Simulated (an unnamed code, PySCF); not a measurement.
C2H9FOSi2, SMILES F[SiH2][SiH2]CCO.

Geometry optimised at B3LYP-D3(BJ)/def2-SVP. This is a generated structure with no PubChem entry under its InChIKey; it may be hypothetical. Other conformers were not sampled.

Vertical ionisation energy (IE) and electron affinity (EA) in eV. Rows of orbital energies are one-electron estimates. Where ΔSCF, EOM or ADC give a negative EA the extra electron is unbound and the value depends on the basis.

```
level                                                                        IE          EA
-------------------------------------------------------------------  ----------  ----------
−ε(HOMO), −ε(LUMO), ωB97X/def2-TZVP (PySCF)                               10.06       -2.03
−ε(HOMO), −ε(LUMO), PBE/def2-TZVP (PySCF)                                  6.51        0.88
ΔSCF, PBE0/def2-SVPD (unnamed code), final states of multiplicity 2 and 2        9.68       -1.13
ΔSCF, PBE/def2-SVPD (unnamed code), final states of multiplicity 2 and 2   (withheld)  (withheld)
```

**Question.** Complete the blanks. (Estimate from the structure and the level; the computed values follow.)

**Answer.** 
- ΔSCF, PBE/def2-SVPD (unnamed code), final states of multiplicity 2 and 2, IE: 9.24
- ΔSCF, PBE/def2-SVPD (unnamed code), final states of multiplicity 2 and 2, EA: -0.88

**Question.** What vertical singlet–triplet gap does ΔSCF give with PBE0/def2-SVPD (unnamed code) and with PBE/def2-SVPD (unnamed code)? (The exact figures need the calculation; the answer reports its results.)

**Answer.** 5.87 and 5.44 eV (triplet above singlet where positive).
